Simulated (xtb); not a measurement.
H$_{3}$Ge, charge +1, singlet, from a rough starting geometry (a state made from the parent by changing its charge); GFN2-xTB run with xtb.

Here is a job for xtb.
```
$ xtb mol.xyz --gfn 2 --chrg 1 --opt vtight --json

# file mol.xyz
4

Ge     0.00409615     0.00889222    -0.03383366
H     -0.89045685    -1.23793381     0.02171963
H     -0.62855685     1.37684331     0.00481354
H      1.54750534    -0.14257071    -0.03492679
```

Predict the main parts of the log of this xtb run.


```
   ID    Z sym.   atoms
    1   32 Ge     1
    2    1 H      2-4

           -------------------------------------------------
          |                Calculation Setup                |
           -------------------------------------------------

           -------------------------------------------------
          |                 G F N 2 - x T B                 |
           -------------------------------------------------

          ...................................................
          :                      SETUP                      :
          :.................................................:
          :  # basis functions                  13          :
          :  # atomic orbitals                  12          :
          :  # shells                            6          :
          :  # electrons                         6          :
          :  max. iterations                   250          :
          :  Hamiltonian                  GFN2-xTB          :
          :  restarted?                      false          :
          :  GBSA solvation                  false          :
          :  PC potential                    false          :
          :  electronic temp.          300.0000000     K    :
          :  accuracy                    1.0000000          :
          :  -> integral cutoff          0.2500000E+02      :
          :  -> integral neglect         0.1000000E-07      :
          :  -> SCF convergence          0.1000000E-05 Eh   :
          :  -> wf. convergence          0.1000000E-03 e    :
          :  Broyden damping             0.4000000          :
          :  net charge                          1          :
          :  unpaired electrons                  0          :
          ...................................................

 iter      E             dE          RMSdq      gap      omega  full diag
   1     -2.8791988 -0.287920E+01  0.278E+01    2.57       0.0  T
   2     -2.9455601 -0.663613E-01  0.144E+01    3.83       1.0  T
   3     -2.9451192  0.440874E-03  0.367E+00    3.54       1.0  T
   4     -2.9474125 -0.229329E-02  0.369E-01    3.79       1.0  T
   5     -2.9474288 -0.163381E-04  0.672E-02    3.77       1.0  T
   6     -2.9474341 -0.528150E-05  0.770E-03    3.78       6.5  T
   7     -2.9474342 -0.525318E-07  0.103E-03    3.78      48.7  T
   8     -2.9474342 -0.693852E-09  0.298E-04    3.78     167.7  T
   9     -2.9474342 -0.111378E-10  0.144E-05    3.78    3466.6  T

   *** convergence criteria satisfied after 9 iterations ***

         :::::::::::::::::::::::::::::::::::::::::::::::::::::
         ::                     SUMMARY                     ::
         :::::::::::::::::::::::::::::::::::::::::::::::::::::
         :: total energy              -2.932575188033 Eh    ::
         :: gradient norm              0.012923235670 Eh/a0 ::
         :: HOMO-LUMO gap              3.780194102118 eV    ::
         ::.................................................::
         :: SCC energy                -2.947434160448 Eh    ::
         :: -> isotropic ES            0.117041023353 Eh    ::
         :: -> anisotropic ES         -0.008587782764 Eh    ::
         :: -> anisotropic XC          0.000500791695 Eh    ::
         :: -> dispersion             -0.000439706199 Eh    ::
         :: repulsion energy           0.014858972415 Eh    ::
         :: add. restraining           0.000000000000 Eh    ::
         :: total charge               1.000000000000 e     ::
         :::::::::::::::::::::::::::::::::::::::::::::::::::::

      -----------------------------------------------------------
     |                   =====================                   |
     |                        A N C O P T                        |
     |                   =====================                   |
     |               Approximate Normal Coordinate               |
     |                Rational Function Optimizer                |
[...]
 * total energy  :    -2.9325752 Eh     change       -0.1203482E-12 Eh
 * total energy  :    -2.9314886 Eh     change        0.1086573E-02 Eh
 * total energy  :    -2.9328901 Eh     change       -0.1401498E-02 Eh
 * total energy  :    -2.9328928 Eh     change       -0.2666874E-05 Eh
 * total energy  :    -2.9328935 Eh     change       -0.6937144E-06 Eh
 * total energy  :    -2.9328935 Eh     change       -0.2133832E-08 Eh
   *** GEOMETRY OPTIMIZATION CONVERGED AFTER 6 ITERATIONS ***
         :: total energy              -2.932893476122 Eh    ::
[...]
         :: -> isotropic ES            0.116912986485 Eh    ::
         :: -> anisotropic ES         -0.008627773301 Eh    ::
         :: -> anisotropic XC          0.000503054609 Eh    ::
         :: -> dispersion             -0.000439808472 Eh    ::
         :: repulsion energy           0.014455211800 Eh    ::
         :: add. restraining           0.000000000000 Eh    ::
         :: total charge               1.000000000000 e     ::
         :::::::::::::::::::::::::::::::::::::::::::::::::::::

           -------------------------------------------------
          |                Property Printout                |
           -------------------------------------------------

    * Orbital Energies and Occupations

         #    Occupation            Energy/Eh            Energy/eV
      -------------------------------------------------------------
         1        2.0000           -0.9611075             -26.1531
         2        2.0000           -0.7185031             -19.5515
         3        2.0000           -0.7184959             -19.5513 (HOMO)
         4                         -0.5785035             -15.7419 (LUMO)
         5                         -0.4955613             -13.4849
         6                         -0.4410330             -12.0011
         7                         -0.4410145             -12.0006
         8                         -0.3484731              -9.4824
         9                         -0.3484706              -9.4824
        10                          0.0761349               2.0717
        11                          0.5997420              16.3198
        12                          0.5998591              16.3230
      -------------------------------------------------------------
                  HL-Gap            0.1399924 Eh            3.8094 eV
             Fermi-level           -0.6484997 Eh          -17.6466 eV

     #   Z          covCN         q      C6AA      α(0)
     1  32 Ge       2.787     0.344   212.334    28.390
     2   1 H        0.929     0.219     1.008     1.570
     3   1 H        0.929     0.219     1.008     1.570
     4   1 H        0.929     0.219     1.008     1.570

 Mol. C6AA /au·bohr⁶  :        307.581589
 Mol. C8AA /au·bohr⁸  :      22541.579580
 Mol. α(0) /au        :         33.100389

Wiberg/Mayer (AO) data.
largest (>0.10) Wiberg bond orders for each atom

 ---------------------------------------------------------------------------
     #   Z sym  total        # sym  WBO       # sym  WBO       # sym  WBO
 ---------------------------------------------------------------------------
     1  32 Ge   2.246 --     2 H    0.749     3 H    0.749     4 H    0.749
     2   1 H    0.952 --     1 Ge   0.749     4 H    0.102     3 H    0.102
     3   1 H    0.952 --     1 Ge   0.749     4 H    0.102     2 H    0.102
     4   1 H    0.952 --     1 Ge   0.749     3 H    0.102     2 H    0.102
 ---------------------------------------------------------------------------

Topologies differ in total number of bonds
Writing topology from bond orders to xtbtopo.mol

molecular dipole:
                 x           y           z       tot (Debye)
 q only:        0.015       0.003      -0.020
   full:        0.016       0.003      -0.020       0.064
molecular quadrupole (traceless):
                xx          xy          yy          xz          yz          zz
 q only:        1.376      -0.001       1.376      -0.089      -0.017      -2.752
  q+dip:        1.772      -0.001       1.773      -0.114      -0.022      -3.544
   full:       -0.118      -0.000      -0.120       0.007       0.001       0.238

optimized geometry written to: xtbopt.xyz

           -------------------------------------------------
          | TOTAL ENERGY               -2.932893476122 Eh   |
          | GRADIENT NORM               0.000014028526 Eh/α |
          | HOMO-LUMO GAP               3.809387118562 eV   |
           -------------------------------------------------
```
